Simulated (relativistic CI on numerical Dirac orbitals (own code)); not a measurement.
Calculated levels, Th²⁺

Calculated at this level of theory: Dirac-Coulomb-Breit CI, KLI orbitals optimised for each configuration, model QED (radiative potential, 1s self-energy scaled to tabulated hydrogen-like ionisation energies), unscaled Slater integrals (own radial code, finite nucleus).

CI space (outside the closed core [Rn]): 5f².

The lowest level is 5f² ³H4, with 94 % of that term; Hund's rules for 5f² give ³H with J = 4, in agreement.

| No. | Configuration | Term | J | E (cm⁻¹) | % | Next component (%) | Lifetime (s) | jj configuration (%) |
| --- | --- | --- | --- | --- | --- | --- | --- | --- |
| 1 | 5f² | ³H | 4 | 0.0 | 94 | 6 ¹G |  | 5f5/2^2 (93) |
| 2 | 5f² | ³H | 5 | 2609.6 | 100 |  | 2.27e+00 | 5f5/2 5f7/2 (100) |
| 3 | 5f² | ³F | 2 | 4065.2 | 96 | 4 ¹D |  | 5f5/2^2 (73) |
| 4 | 5f² | ³H | 6 | 5214.2 | 99 | 1 ¹I | 2.54e+00 | 5f7/2^2 (79) |
| 5 | 5f² | ¹G | 4 | 5686.1 | 52 | 43 ³F | 3.30e+00 | 5f5/2 5f7/2 (93) |
| 6 | 5f² | ³F | 3 | 5788.5 | 100 |  | 7.12e+00 | 5f5/2 5f7/2 (100) |
| 7 | 5f² | ³F | 4 | 9008.9 | 57 | 42 ¹G | 1.10e+00 | 5f7/2^2 (99) |
| 8 | 5f² | ¹D | 2 | 14011.6 | 82 | 14 ³P | 6.34e-01 | 5f5/2 5f7/2 (50) |
| 9 | 5f² | ³P | 0 | 16702.2 | 98 | 2 ¹S | 2.95e+00 | 5f5/2^2 (70) |
| 10 | 5f² | ¹I | 6 | 16704.8 | 99 | 1 ³H | 1.03e+00 | 5f5/2 5f7/2 (79) |
| 11 | 5f² | ³P | 1 | 17419.8 | 100 |  | 2.25e+00 | 5f5/2 5f7/2 (100) |
| 12 | 5f² | ³P | 2 | 18957.5 | 86 | 14 ¹D | 8.78e-01 | 5f7/2^2 (72) |
| 13 | 5f² | ¹S | 0 | 36604.4 | 98 | 2 ³P | 5.55e-02 | 5f7/2^2 (70) |

Energies count from the lowest computed level; lifetimes are radiative, by E1, M1, E2, M2 decay to levels of this space only; some are left blank where a channel outside the calculation adds to the decay or the decay crosses a small, uncertain gap. Filled j subshells are mostly left out of the jj labels.

The mean weight of the leading LS term, summed over parents, in these 13 levels is 89 %, and that of the leading jj configuration (from the same eigenvectors) 83 %.

One configuration and one scale for all Slater integrals: terms of lower spin can come out thousands of cm⁻¹ low, and their order can be wrong.

Landé's interval rule says that E(J) − E(J−1) = AJ with one A. For the ground term the intervals give A = 521.9, 434.1 cm⁻¹ for J = 5, 6; the multiplet is regular.

LS names give the leading component of a level, which can be under half, so a name can repeat, a term be missing and a line seem to break the LS rules.

Time and hardware: the calculation behind this took 0.36 s (wall time) on one thread (processor not recorded).
